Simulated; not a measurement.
Species: Md2+. Configuration: [Rn] 5f13. Calculated with a radial shooting solver on a logarithmic mesh with Libxc functionals: non-relativistic Kohn-Sham, LDA (Slater exchange, Perdew-Wang correlation), spin-unpolarised, spherical densities, point nucleus; relativity is left out, which matters for an element this heavy.

Radial electron density D(r) = 4 pi r^2 rho(r):

| r (bohr) | D(r) (e/bohr) |
|---|---|
| 0.002176 | 28.58 |
| 0.002513 | 35.62 |
| 0.002926 | 44.43 |
| 0.003379 | 54.10 |
| 0.003903 | 64.97 |
| 0.004543 | 77.46 |
| 0.005247 | 89.80 |
| 0.006108 | 102.6 |
| 0.007055 | 113.7 |
| 0.008213 | 123.2 |
| 0.009485 | 129.1 |
| 0.01104 | 131.6 |
| 0.01275 | 130.6 |
| 0.01485 | 127.1 |
| 0.01714 | 123.8 |
| 0.01996 | 123.2 |
| 0.02305 | 128.2 |
| 0.02662 | 139.8 |
| 0.03099 | 157.6 |
| 0.03579 | 175.3 |
| 0.04167 | 188.4 |
| 0.04812 | 190.8 |
| 0.05602 | 182.8 |
| 0.06469 | 171.7 |
| 0.07531 | 166.1 |
| 0.08698 | 171.9 |
| 0.1013 | 184.7 |
| 0.1169 | 189.9 |
| 0.1351 | 178.5 |
| 0.1572 | 153.5 |
| 0.1816 | 134.9 |
| 0.2114 | 134.3 |
| 0.2441 | 144.1 |
| 0.2842 | 142.6 |
| 0.3282 | 118.3 |
| 0.3821 | 81.35 |
| 0.4413 | 57.05 |
| 0.5137 | 51.34 |
| 0.5933 | 54.58 |
| 0.6907 | 52.88 |
| 0.7977 | 43.47 |
| 0.9212 | 31.70 |
| 1.072 | 22.06 |
| 1.239 | 16.37 |
| 1.442 | 12.26 |
| 1.665 | 8.852 |
| 1.939 | 5.569 |
| 2.239 | 3.093 |
| 2.606 | 1.386 |
| 3.01 | 0.5327 |
| 3.504 | 0.1538 |
| 4.047 | 0.03694 |
| 4.711 | 0.006077 |
| 5.441 | 0.0007978 |

D(r) has 5 maxima, at r = 0.0113, 0.0462, 0.115, 0.262, 0.622 bohr, and minima at 0.0189, 0.0753, 0.197, 0.502 bohr, inside which lie 1.89, 11.44, 31.44, 62.10 electrons.

Cost: the run behind this needed 0.11 s of wall time on one thread (processor not recorded).
